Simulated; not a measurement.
Reactions of C$_{3}$H$_{8}$Si$_{2}$ (`C#C[SiH2]C[SiH3]`).

Program: an electronic-structure code. Geometries: PBE0-D4/def2-TZVP. ΔE: electronic, gas phase. CCSD(T)/CBS is the MP2 limit (def2-TZVPP, def2-QZVPP) plus CCSD(T) − MP2 in def2-TZVPP, frozen cores. This one scheme is used for every species. For Br outer-core shells are correlated without core-valence functions, which leaves a few kJ/mol of doubt a bond. Scalar relativity is left out up to krypton. Each species was taken in one conformer, which may not be the lowest.

(1) Order these by ΔE at CCSD(T)/CBS, lowest first. (Best estimate.)
A. `C#C[SiH2]C[SiH3]` + HBr → `[SiH3]C[SiH2]Br` + `C#C`
B. `C#C[SiH2]C[SiH3]` → `C#CC[SiH3]` + `[SiH2]`
C. `C#C[SiH2]C[SiH3]` + `[AlH3]` → `[AlH2][SiH2]C[SiH3]` + `C#C`
D. `C#C[SiH2]C[SiH3]` → `C#C[SiH2][SiH2]C`
E. `C#C[SiH2]C[SiH3]` + H₂O → `C#C[SiH2]CO` + SiH₄
F. `C#C[SiH2]C[SiH3]` + HCl → `C#C[SiH2]CCl` + SiH₄

Largest T1 diagnostic: 0.014, for `[SiH2]`.

Results:

(1) A (-14.6 kcal/mol), D (+1.4 kcal/mol), C (+6.7 kcal/mol), F (+19.4 kcal/mol), E (+28.9 kcal/mol), B (+72.5 kcal/mol).

Wall times of runs on species here (2 to 13 atoms): PBE0-D4/def2-TZVPP single point (14 runs), 0.2 to 4 s each; CCSD(T)/def2-TZVPP single point (14 runs), 0.25 s to 3.7 min each. They ran on 2 to 4 threads of various AMD EPYC and Arm Neoverse processors (where recorded). Some hosts were shared, and the program was a development build.
